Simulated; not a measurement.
`CB[SiH2]S` + `O=COC(F)[SiH3]` → `CBOC=O` + `FC([SiH3])[SiH2]S`  (redistribution)

Computed with an electronic-structure code on PBE0-D4/def2-TZVP structures; ΔE is electronic, products minus reactants. CCSD(T)/CBS adds triple-zeta CCSD(T) − MP2 to the extrapolated MP2 energy (def2 sets, frozen cores). DFT in def2-TZVPP. Each species was taken in one conformer, which may not be the lowest.

```json
{"level": "r2SCAN", "ΔE (kJ/mol)": "-177.8"}
{"level": "SCS-MP2/def2-TZVPP", "ΔE (kJ/mol)": "-186.7"}
{"level": "HF/def2-QZVPP", "ΔE (kJ/mol)": "-184.9"}
{"level": "SCS-MP2/def2-QZVPP", "ΔE (kJ/mol)": "-188.6"}
```

What does CCSD(T)/CBS give? (Best estimate.)

The calculation gave: -183.7 kJ/mol. The listed levels differ from it by 5.9, -3.0, -1.2, -4.9 kJ/mol.

Largest T1 diagnostic among the species: 0.015.

From PBE to PBE0 (25 % exact exchange), in def2-TZVPP and without D4, ΔE moves by −4.3 kJ/mol.

CCSD(T)/CBS has its own doubt, a few kJ/mol and more with outer-core shells, so smaller differences from it don't rank the levels.

Wall-clock times of runs on species here (10 to 12 atoms): PBE0-D4/def2-TZVPP single point (4 runs), 2.3 to 3.6 s each; CCSD(T)/def2-TZVPP single point (4 runs), 94 s to 6 min each. They ran on 2 to 4 threads of various Arm Neoverse and Intel Xeon processors. The hosts were shared with other jobs. The program was a development build.
